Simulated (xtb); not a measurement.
C$_{2}$H$_{4}$N (SMILES [CH2]N=C), doublet, geometry from GFN2-xTB, atoms displaced at random by about 0.06 Å a coordinate; GFN2-xTB (xtb).

A correct input:

Here is a job for xtb.
```
$ xtb mol.xyz --gfn 2 --chrg 0 --uhf 1 --ohess --json

# file mol.xyz
7

C      1.08527757    -0.35251324    -0.18399919
N      0.02753495     0.45237529    -0.08176999
C     -1.16243568     0.07570119     0.27664080
H      1.27244824    -1.26179232    -0.41675051
H      2.05157384     0.33672161    -0.30509159
H     -1.97641241     0.58055381     0.05434029
H     -1.30333917    -0.91328873     0.97304480
```

It converges to -9.14387 Eh.

Edit:
```diff
-$ xtb mol.xyz --gfn 2 --chrg 0 --uhf 1 --ohess --json
+$ xtb mol.xyz --gfn 3 --chrg 0 --uhf 1 --ohess --json
```

**Question.** Predict the outcome of the edited job.

**Answer.** --gfn 3 names no method. The program accepts it and gives the same energy as the correct input, -9.14387 Eh, so here the slip does no harm.

Edit:
```diff
-$ xtb mol.xyz --gfn 2 --chrg 0 --uhf 1 --ohess --json
+$ xtb mol.xyz --gfn 2 --chrg 0 --uhf 1 --ohess --gnf2 --json
```

**Question.** What happens when this is run?

**Answer.** An option is misspelt. The program ignores the option; the run is otherwise unchanged.

Edit:
```diff
-$ xtb mol.xyz --gfn 2 --chrg 0 --uhf 1 --ohess --json
+$ xtb mol.xyz --gfn 2 --chrg 0 --uhf 1 --hess --json
```

**Question.** What does the program do after this edit?

**Answer.** --hess was run on a geometry that wasn't optimised. The run ends without an error, but with the wrong result: -9.10368 Eh against -9.14387 Eh for the correct input (25.22 kcal/mol). Signs: gap 2.68 eV in place of 3.04 eV; gradient norm 0.266 Eh/bohr in place of 0.000 Eh/bohr.
